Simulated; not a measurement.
Tc III, configuration [Kr] 4d5 (the NIST ground configuration).

Method: scalar-relativistic Kohn-Sham, PW91, spin-unpolarised, spherical densities, finite nucleus; Fermi nuclear charge, rms radius 4.4112 fm; computed with a radial shooting solver on a logarithmic mesh with Libxc functionals.

Energy parts (Ry):
part                        energy
total                  -8570.81557
kinetic                 8849.70138
electron-nucleus      -20605.23375
Hartree                 3441.85639
exchange-correlation    -257.13959

Orbitals (lengths in bohr, moments of r in powers of bohr; r(max) is where P^2 peaks):
orbital  occ.  eigenvalue (Ry)   r(max)
1s          2        -1535.194  0.02228
2s          2        -220.0568   0.1262
2p          6        -197.1000   0.1008
3s          2        -39.31380   0.3723
3p          6        -31.77614   0.3657
3d         10        -19.56945   0.3114
4s          2         -6.59255   0.9491
4p          6         -4.53233    1.023
4d          5         -1.65876    1.263

The highest occupied level is 4d at -22.569 eV. The density falls to 0.001 e/bohr^3 at r = 3.55 bohr. Summed over all electrons, <r^2> = 31.29 bohr^2, which gives a Langevin (diamagnetic) susceptibility term of -24.8 x 10^-6 cm^3/mol. The electron density at the nucleus is 1.023e+05 e/bohr^3 (large components only). For comparison, the ionisation energy in NIST's Atomic Spectra Database is 29.550 eV (semi-empirical). In exact Kohn-Sham theory the highest level is minus the ionisation energy, but local and semilocal functionals leave it too shallow, through self-interaction and a potential that decays too fast; potentials with the right tail come closer.

Beside tabulated values, note that spin-unpolarised runs miss the spin-polarisation part of the exchange energy of open shells.

Time and hardware: the calculation behind this took 0.15 s (wall time) on one thread (processor not recorded).
